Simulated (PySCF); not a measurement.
ZnH₂, SMILES [ZnH2]. Heavy atoms are numbered as in [ZnH2:1]. Hydrogens are named by the atom that carries them.

Geometry optimised at r2SCAN-D4/def2-TZVPD. The isomer is the one that the SMILES or the coordinates give; other isomers of the formula were not compared.

Level of theory: HF/def2-TZVPD in PySCF.

Mulliken values depend strongly on the basis, most of all with diffuse functions as here. ESP charges are fitted to the potential on shells at 1.4 to 2.0 van der Waals radii. Atomic charges (e), one atom of each kind:

```
atom        Mulliken  meta-Löwdin    IAO  ESP fit
----------  --------  -----------  -----  -------
Zn1 (ZnH2)      0.23         1.01   1.13     0.80
H on Zn1       -0.11        -0.50  -0.56    -0.40
```
